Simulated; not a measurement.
Reactions of `FC=CC(F)F`.

Gas-phase electronic energies from the program, PBE0-D4/def2-TZVP geometries. CCSD(T)/CBS is the MP2 limit (def2-TZVPP, def2-QZVPP) plus CCSD(T) − MP2 in def2-TZVPP, frozen cores. This one scheme is used for every species. Double bonds are as drawn, so ΔE can hold a change between cis and trans. Elements past krypton have def2 core potentials. For I outer-core shells are correlated without core-valence functions, which leaves a few kJ/mol of doubt a bond. Each species was taken in one conformer, which may not be the lowest.

Task: Order these by ΔE at CCSD(T)/CBS, lowest first. (Estimate.)
A. `F/C=C/C(F)F` + H₂S → `F/C=C\S` + `FCF`
B. `F/C=C/C(F)F` + NH₃ → `N/C=C\F` + `FCF`
C. `F/C=C/C(F)F` + BH₃ → `BC(F)F` + `C=CF`
D. `F/C=C/C(F)F` + HI → `FC(F)/C=C/I` + H–F

Result: D (-0.41 eV), C (-0.07 eV), A (+0.21 eV), B (+0.32 eV).

Largest T1 diagnostic: 0.013, for `F/C=C\S`.

Wall-clock times of runs on species here: PBE0-D4/def2-TZVP vibrational analysis (12 runs), 1.2 s to 2.7 min each. They ran on 2 to 4 threads of various AMD EPYC and Arm Neoverse processors (where recorded). Some shared hosts; development build.
